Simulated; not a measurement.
Reactions of BFH₅NOSi, SMILES `NB(O)[SiH2]F`.

Gas-phase electronic energies from the program, PBE0-D4/def2-TZVP geometries. CBS: MP2 limit from def2 TZ/QZ plus the TZ coupled-cluster correction, frozen cores. This one scheme is used for every species. def2 core potentials past Kr. For Te outer-core shells are correlated without core-valence functions, which leaves a few kJ/mol of doubt a bond. Each species was taken in one conformer, which may not be the lowest.

Question: Order these by ΔE at CCSD(T)/CBS, lowest first. (Estimate.)
A. `NB(O)[SiH2]F` → `NB(O)F` + `[SiH2]`
B. `NB(O)[SiH2]F` + `C=N` → `C=NB(N)O` + `F[SiH3]`
C. `NB(O)[SiH2]F` + H₂Te → `NB(O)[TeH]` + `F[SiH3]`
D. `NB(O)[SiH2]F` + H₂Te → `F[SiH2][TeH]` + `NBO`
E. `NB(O)[SiH2]F` + `C[SiH2]N` → `C[SiH2]N[SiH2]F` + `NBO`
F. `NB(O)[SiH2]F` + H₂O → `NB(O)O` + `F[SiH3]`
G. `NB(O)[SiH2]F` + H₂O → `OB(O)[SiH2]F` + NH₃
H. `NB(O)[SiH2]F` + `O[SiH3]` → `F[SiH2]O[SiH3]` + `NBO`

Answer: H (-1.63 eV), F (-1.33 eV), E (-1.15 eV), D (-0.90 eV), B (-0.68 eV), C (-0.59 eV), G (-0.13 eV), A (+2.21 eV).

Largest T1 diagnostic: 0.014, for `[SiH2]`.

Wall-clock times of runs on species here: PBE0-D4/def2-TZVP vibrational analysis (16 runs), 0.8 s to 3.1 min each. They ran on 2 threads of various AMD EPYC, Arm Neoverse and Intel Xeon processors (where recorded). Some shared hosts; development build.
